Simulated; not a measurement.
Q: Charge is removed step by step from the 3s down level of the titanium ion Ti+, starting from [Ne] 3s(up 1, down 1) 3p6 3d2 4s1. Calculated with a radial shooting solver on a logarithmic mesh with Libxc functionals: non-relativistic Kohn-Sham, PBE, spin-polarised, spherical densities, point nucleus; open shells are filled with parallel spins first. At the starting occupation the eigenvalue is -67.850 eV. Estimate the energy to remove one whole electron from this level, the eigenvalue at the end, and how far E(n) bends from a straight line.

A: Delta-SCF 75.235 eV; final eigenvalue -83.008 eV; the deviation from the straight line is -1.900 eV at 0.5 electron removed, the largest on the grid computed. Slater's transition state (half an electron removed) gives 75.139 eV. Integrating minus the eigenvalue over the occupation (Janak's theorem) gives 75.235 eV. The mean slope of the eigenvalue, de/dn, is 15.2 eV per electron.

Time and hardware: 9 timed runs behind this needed 0.09 s of wall time each, on one thread (processor not recorded).
